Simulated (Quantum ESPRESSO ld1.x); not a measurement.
Results of a calculation; reference values are marked as such.
One sound ld1.x (Quantum ESPRESSO 7.5) input for the lawrencium ion Lr2+ gives E = -33550.8313 hartree in 40 iterations:

```
 &input
    zed=103.0,
    iswitch=1,
    rel=0,
    dft='PZ',
    config='[Rn] 5f14 7s1',
    prefix='ld1',
    max_out_wfc=37,
    file_charge='ld1.rho',
 /
```

Changed or added lines, one case at a time, and what came of them:

- dft='HF': refused. The program stops in ld1_setup with "HF not implemented yet": ld1.x has no Hartree-Fock; KLI and OEP are its exact-exchange options.
- atom='Lr': harmless. atom and zed name the same element, and the result equals that of the sound run.
- rel=2 cau_fact=94.14: crashed. The program stops in dirsol with "no classical turning point found": with c below Z the Dirac equation of a point nucleus has no 1s solution.
- rmax=1000.0: harmless. The energy moves by less than 1e-5 hartree against the default mesh (-33550.8313 hartree).
- dx=0.001: refused. The program stops in do_mesh with "ndmx is too small": the mesh holds 3500 points at most, so dx, xmin and rmax must fit that.
- beta=1.0: harmless. The Broyden-type mixing copes: 12 iterations against 40, same energy.
- config='[Rn] 5f14 7s1 7s1': refused. The program stops in el_config with "wavefunction 7S found too many times": a shell may stand twice only as spin up and down (lsd = 1) or as its two j (rel = 2, l > 0), within their capacities.
